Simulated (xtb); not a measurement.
di-tert-butyl telluride (C8H18Te), SMILES CC(C)(C)[Te]C(C)(C)C. All values are semi-empirical tight-binding results from xtb (GFN2-xTB unless named), good for trends rather than for accurate numbers. Geometry optimised at GFN2-xTB.

Optimised geometry:

Bonds (Å): C1–C2 1.523, C1–H10 1.088, C1–H11 1.088, C1–H12 1.090, C2–C3 1.520, C2–C4 1.518, C2–Te5 2.226, C3–H13 1.091, C3–H14 1.087, C3–H15 1.088, C4–H16 1.088, C4–H17 1.091, C4–H18 1.087, Te5–C6 2.226, C6–C7 1.523, C6–C8 1.520, C6–C9 1.518, C7–H19 1.088, C7–H20 1.090, C7–H21 1.088, C8–H22 1.091, C8–H23 1.088, C8–H24 1.087, C9–H25 1.091, C9–H26 1.088, C9–H27 1.087. Angles (°): C2–C1–H10 110.9, C2–C1–H11 111.0, C2–C1–H12 110.0, H10–C1–H11 108.3, H10–C1–H12 108.2, H11–C1–H12 108.3, C1–C2–C3 109.5, C1–C2–C4 109.6, C1–C2–Te5 104.7, C3–C2–C4 110.6, C3–C2–Te5 110.4, C4–C2–Te5 111.7, C2–C3–H13 109.9, C2–C3–H14 111.5, C2–C3–H15 110.7, H13–C3–H14 108.0, H13–C3–H15 108.1, H14–C3–H15 108.5, C2–C4–H16 111.0, C2–C4–H17 109.8, C2–C4–H18 111.3, H16–C4–H17 108.1, H16–C4–H18 108.9, H17–C4–H18 107.7, C2–Te5–C6 105.6, Te5–C6–C7 104.7, Te5–C6–C8 110.4, Te5–C6–C9 111.7, C7–C6–C8 109.6, C7–C6–C9 109.6, C8–C6–C9 110.6, C6–C7–H19 111.0, C6–C7–H20 110.0, C6–C7–H21 110.9, H19–C7–H20 108.3, H19–C7–H21 108.3, H20–C7–H21 108.2, C6–C8–H22 109.9, C6–C8–H23 110.7, C6–C8–H24 111.5, H22–C8–H23 108.1, H22–C8–H24 108.0, H23–C8–H24 108.5, C6–C9–H25 109.8, C6–C9–H26 111.0, C6–C9–H27 111.3, H25–C9–H26 108.1, H25–C9–H27 107.7, H26–C9–H27 108.9.

The point group as xtb finds it is C2 and the orbital gap is 4.29 eV. The zero-point energy comes out as 150.7 kcal/mol, the G − E(el) at 298.15 K (modified RRHO) is 126.7 kcal/mol and the static polarisability (D4 model) is 136.2 bohr³. The solvation energy, GFN2-xTB/ALPB(water) comes out as -0.9 kcal/mol and the solvation energy, GFN2-xTB/ALPB(dmso) comes out as -7.5 kcal/mol.

Computed atomic charges and the Wiberg bond orders between heavy atoms:
charges (e) C1 -0.10, C2 0.00, C3 -0.10, C4 -0.10, Te5 0.03, C6 0.00, C7 -0.10, C8 -0.10, C9 -0.10, H10 0.03, H11 0.03, H12 0.03, H13 0.03, H14 0.04, H15 0.04, H16 0.04, H17 0.03, H18 0.03, H19 0.03, H20 0.03, H21 0.03, H22 0.03, H23 0.04, H24 0.04, H25 0.03, H26 0.04, H27 0.03. Bond orders C1–C2 1.02, C2–C3 1.02, C2–C4 1.02, C2–Te5 0.90, Te5–C6 0.90, C6–C7 1.02, C6–C8 1.02, C6–C9 1.02.
